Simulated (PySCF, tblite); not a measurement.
Isomers of C4H11NOSi3, one GFN2-xTB conformer each. Single-point energies are computed at PBE0/pcSseg-1 (PySCF, gas phase, no added dispersion term), electronic only.

```json
{"SMILES": "[SiH3]N[Si@@H]1C=CC(O[SiH3])=C1", "GFN2-xTB relative energy (kJ/mol)": "60.0"}
{"SMILES": "C=C[SiH2]O[Si@@H]1C=C[SiH2]N1", "GFN2-xTB relative energy (kJ/mol)": "8.9"}
{"SMILES": "[SiH3]c1ccoc1N([SiH3])[SiH3]", "GFN2-xTB relative energy (kJ/mol)": "34.9"}
{"SMILES": "COC[Si]1(C#N)[SiH2]C[SiH2]1", "GFN2-xTB relative energy (kJ/mol)": "509.0"}
{"SMILES": "C=C1C=CO[Si@@H]1N([SiH3])[SiH3]", "GFN2-xTB relative energy (kJ/mol)": "0.0"}
```

Conformers: `[SiH3:1][NH:2][Si@@H:3]1[CH:4]=[CH:5][C:6]([O:7][SiH3:8])=[CH:9]1` with Si1–N2–Si3–C4 -87°, C5–C6–O7–Si8 180°; `[CH2:1]=[CH:2][SiH2:3][O:4][Si@@H:5]1[CH:6]=[CH:7][SiH2:8][NH:9]1` with C1–C2–Si3–O4 11°, C2–Si3–O4–Si5 -17°, Si3–O4–Si5–C6 60°; `[CH3:1][O:2][CH2:3][Si:4]1([C:5]#[N:6])[SiH2:7][CH2:8][SiH2:9]1` with C1–O2–C3–Si4 179°, O2–C3–Si4–C5 180°; `[CH2:1]=[C:2]1[CH:3]=[CH:4][O:5][Si@@H:6]1[N:7]([SiH3:8])[SiH3:9]` with O5–Si6–N7–Si8 -16°.

Question: What does PBE0/pcSseg-1 give for the same structures?

Answer: 
```json
{"SMILES": "C=C[SiH2]O[Si@@H]1C=C[SiH2]N1", "PBE0/pcSseg-1 E (Eh)": "-1156.82985", "PBE0/pcSseg-1 (kJ/mol)": "0.0", "GFN2-xTB (kJ/mol)": "8.9", "point group": "C1"}
{"SMILES": "C=C1C=CO[Si@@H]1N([SiH3])[SiH3]", "PBE0/pcSseg-1 E (Eh)": "-1156.78347", "PBE0/pcSseg-1 (kJ/mol)": "121.8", "GFN2-xTB (kJ/mol)": "0.0", "point group": "C1"}
{"SMILES": "[SiH3]N[Si@@H]1C=CC(O[SiH3])=C1", "PBE0/pcSseg-1 E (Eh)": "-1156.76171", "PBE0/pcSseg-1 (kJ/mol)": "178.9", "GFN2-xTB (kJ/mol)": "60.0", "point group": "C1"}
{"SMILES": "[SiH3]c1ccoc1N([SiH3])[SiH3]", "PBE0/pcSseg-1 E (Eh)": "-1156.72595", "PBE0/pcSseg-1 (kJ/mol)": "272.8", "GFN2-xTB (kJ/mol)": "34.9", "point group": "C1"}
{"SMILES": "COC[Si]1(C#N)[SiH2]C[SiH2]1", "PBE0/pcSseg-1 E (Eh)": "-1156.70507", "PBE0/pcSseg-1 (kJ/mol)": "327.6", "GFN2-xTB (kJ/mol)": "509.0", "point group": "–"}
```

GFN2-xTB puts C=C1C=CO[Si@@H]1N([SiH3])[SiH3] lowest instead; measured from each level's own lowest isomer, the values differ by up to 237.9 kJ/mol ([SiH3]c1ccoc1N([SiH3])[SiH3]: 34.9 against 272.8). As drawn, the lowest has an N–H bond, an Si–O bond and a C=C bond outside aromatic rings, which the highest lacks; the highest has a four-membered ring, a C≡N group and an Si–Si bond, which the lowest lacks.

Question: Which frontier levels, dipoles and rotational constants go with these structures?

Answer: 
```csv
SMILES,"HOMO (eV, PBE0/pcSseg-1)",LUMO (eV),dipole (D),"A, B, C (MHz)"
C=C[SiH2]O[Si@@H]1C=C[SiH2]N1,-7.43,-0.79,1.07,"1657, 677.4, 591.0"
C=C1C=CO[Si@@H]1N([SiH3])[SiH3],-6.30,-0.94,0.76,"1468, 820.4, 623.0"
[SiH3]N[Si@@H]1C=CC(O[SiH3])=C1,-6.46,-1.44,0.98,"2835, 394.7, 361.6"
[SiH3]c1ccoc1N([SiH3])[SiH3],-5.85,0.00,0.60,"1270, 902.3, 556.1"
COC[Si]1(C#N)[SiH2]C[SiH2]1,-7.79,-1.34,4.26,"934.5, 810.8, 596.5"
```

Question: What happens when harmonic zero-point energies from GFN2-xTB frequencies are added?

Answer: 
```tsv
SMILES	ZPE (kJ/mol)	electronic (kJ/mol)	with ZPE (kJ/mol)
C=C[SiH2]O[Si@@H]1C=C[SiH2]N1	353.5	0.0	0.0
C=C1C=CO[Si@@H]1N([SiH3])[SiH3]	343.2	121.8	111.5
[SiH3]N[Si@@H]1C=CC(O[SiH3])=C1	342.4	178.9	167.8
[SiH3]c1ccoc1N([SiH3])[SiH3]	334.0	272.8	253.3
COC[Si]1(C#N)[SiH2]C[SiH2]1	356.3	327.6	330.4
```

The zero-point energies span 22.3 kJ/mol. The order is unchanged.

Wall-clock times with 20 atoms in the input: PBE0/pcSseg-1 NMR shielding in PySCF (5 runs), 67 s to 2 min each. They ran on one thread of Arm Neoverse N1 or Arm Neoverse V2. Each time covers all that its run computed. The hosts were shared, so the times are rough.
